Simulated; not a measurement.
## Four-centre ligand exchange

Start structure (SiNH5F2, singlet), relaxed at PBE0-D4/def2-TZVP:

| atom | x (Å) | y (Å) | z (Å) |
| --- | --- | --- | --- |
| Si1 | -0.2740 | 0.8613 | 0.5708 |
| H2 | -1.2415 | 0.9819 | -0.5386 |
| F3 | -0.6360 | 2.1835 | 1.4248 |
| F4 | 1.2472 | 1.1956 | 0.1801 |
| H5 | -0.4360 | -0.1816 | 1.6041 |
| H6 | -0.5036 | -1.7057 | -0.7365 |
| N7 | 0.2603 | -1.0433 | -0.6644 |
| H8 | 0.5349 | -0.7752 | -1.6025 |
| H9 | 1.0487 | -1.5164 | -0.2378 |

The step: SiH₂F₂ ([F][SiH2][F]) + NH₃ → SiNH₃F₂ ([NH2][SiH]([F])[F]) + H₂; bonds formed: Si1–N7, H2–H6; bonds broken: Si1–H2, H6–N7. Program: an electronic-structure code. Basis: def2-TZVPP and def2-QZVPP. Cores are frozen in the correlated methods. Extrapolation: Hartree–Fock as exp(−7.88 √X), correlation as X^−2.97. Energies below are by CCSD(T) at an estimated basis limit (MP2 extrapolated from triple and quadruple zeta, plus CCSD(T) − MP2 in triple zeta).

Q: What are the electronic barrier and the energy of the step, from the start structure to the end structure? (Judge from chemistry; the value comes from the calculation.)

A: By the calculation: Barrier 42.99 kcal/mol; step energy -8.03 kcal/mol (downhill); reverse barrier, their difference, 51.02 kcal/mol. Barrier and step energy count from the start structure, the reverse barrier from the end structure.

The saddle point: One imaginary mode of 1430i cm⁻¹.
```csv
pair,start (Å),saddle (Å),end (Å)
Si1–N7,2.33,1.84,1.69
H2–H6,2.79,1.12,0.75
Si1–H2,1.48,1.78,4.34
H6–N7,1.01,1.23,2.84
```

Zero-point energy (harmonic, PBE0-D4): ZPE is 38.57 kcal/mol at the start and 35.11 kcal/mol at the saddle, so the barrier goes from 42.99 to 39.53 kcal/mol.

T1 diagnostic: at most 0.012.

Labels in which every atom is bracketed show which atoms are joined, not bond orders.

For scale, one of the runs: CCSD(T)/def2-TZVPP, 205 basis functions, launched by `dft run in.yaml --threads 4 --pin off --events-out ev --progress --plain --max-ram 9574MiB`. The run took 19 s on 4 CPU threads of an AMD EPYC 9R45 (shared host), with 2.8 GiB of host memory at its peak.
